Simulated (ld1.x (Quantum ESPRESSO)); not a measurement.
**Cutoff test, U (Z = 92), TM**

uranium, norm-conserving Troullier–Martins (Kleinman–Bylander form), made with ld1.x (Quantum ESPRESSO) 7.5 (PBE, scalar-relativistic). Core [Xe] 4f14 5d10, reference 5f3 6s2 6p6 6d0 7s0 7p0 (charge +3). Waves: 6s (bound): rc 1.65 bohr; 6p (bound): rc 2.30 bohr; 6d (bound, empty): rc 3.00 bohr; 5f (bound): rc 1.70 bohr. Local part: all-electron potential smoothed inside 1.25 bohr (lloc = -2). Core correction: none.

The pseudo-atom Hamiltonian at the reference potential is diagonalised in spherical Bessel functions j_l(qr) that vanish at 20 bohr, with q² up to the cutoff. All-electron valence levels (Ry): 6s -5.1800, 7s -1.6050, 6p -3.3449, 7p -1.1715, 6d -1.6358, 5f -1.8901.

**Question.** How do the lowest levels (Ry) of each channel move with the cutoff, and are there ghosts?

**Answer.**

```
cutoff (Ry)     s #1     s #2     s #3     s #4     p #1     p #2     d #1     f #1  Σ f·Δε (mRy)
          8  -5.0259  -1.9680  -0.9507  -0.5344  -3.3233  -1.1852  -1.6285  -0.8087        3682.5
         18  -5.1368  -3.8362  -1.5403  -0.7258  -3.3395  -1.2001  -1.6357  -0.9838        2838.0
         35  -6.7137  -5.1543  -1.5983  -0.7474  -3.3445  -1.2699  -1.6358  -1.3815        1579.9
         50  -7.1019  -5.1776  -1.5983  -0.7475  -3.3449  -1.3532  -1.6358  -1.6891         608.0
         80  -7.1150  -5.1792  -1.5984  -0.7475  -3.3449  -1.3612  -1.6358  -1.8833          22.3
        120  -7.1211  -5.1800  -1.5985  -0.7475  -3.3449  -1.3616  -1.6358  -1.8901           0.3
        400  -7.1212  -5.1800  -1.5985  -0.7475  -3.3449  -1.3616  -1.6358  -1.8901           0.0
```

Result: ghost state, extra bound levels that the all-electron valence spectrum of the same l lacks: s at -96.9 eV (a true bound ghost makes a file unfit for plane-wave use); 10 mRy is reached at 90 Ry and 1 mRy at 100 Ry.

5 of 7 tests not solved or not reliable.

Run time: the calculation behind this took 3.7 s (wall time) on one thread (processor not recorded).
